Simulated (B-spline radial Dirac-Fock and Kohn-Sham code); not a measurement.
## Lr⁴⁺: non-radiative channels of the 2p3/2 vacancy

System: Lr⁴⁺, [Rn] 5f13.

Input file task.json (cfg lists n, l and occupation; rrms is the nuclear radius in fm):

```json
{"items": [{
  "Z": 103,
  "q": 4,
  "cfg": [[1, 0, 2], [2, 0, 2], [2, 1, 6], [3, 0, 2], [3, 1, 6], [3, 2, 10], [4, 0, 2], [4, 1, 6], [4, 2, 10], [4, 3, 14], [5, 0, 2], [5, 1, 6], [5, 2, 10], [5, 3, 13], [6, 0, 2], [6, 1, 6]],
  "A": 266,
  "rrms": 5.9465,
  "do": ["binding", "quiet", "decay"],
  "holes": ["K", "L1", "L2", "L3", "M1", "M2", "M3", "M4", "M5", "N1", "N2", "N3", "N4", "N5", "N6", "N7"]
}]}
```

Launch: `python xray_run.py task.json out`

Model: one-electron (LDA, Dirac) transition rates at Dirac-Fock energies. Program: a radial B-spline solver. Kinetic energies are configuration averages from the vacuum level; the two-hole energies are estimated from single-hole states.

```tsv
transition	kinetic energy (eV)	width (meV)	share (%)
L3-M1M3	8409.7	170	3.2
L3-M2M3	8847.3	292	5.6
L3-M1M5	9382.4	76.9	1.5
L3-M2M5	9827.1	82.8	1.6
L3-M3M3	10465.7	299	5.7
L3-M3M4	11149.5	344	6.6
L3-M3M5	11456.8	407	7.8
L3-M4M5	12128.0	885	16.9
L3-M5M5	12432.1	537	10.3
L3-M3N3	14857.6	131	2.5
L3-M3N4	15185.1	84.3	1.6
L3-M3N5	15265.2	98.3	1.9
L3-M5N3	15846.5	74.2	1.4
L3-M4N5	15955.2	151	2.9
L3-M5N4	16174.7	183	3.5
L3-M5N5	16256.0	212	4.0
```

The listed channels hold 77 % of the non-radiative rate. Summed by principal shells, of 5.23 eV in all: LMM 60.9 %, LMN 28.0 %, LMO 6.2 %, LNN 2.9 %, LNO 1.3 %, LMP 0.4 %.

Values without a named source are computed, but for edge energies of neutral atoms, which are taken from tables.
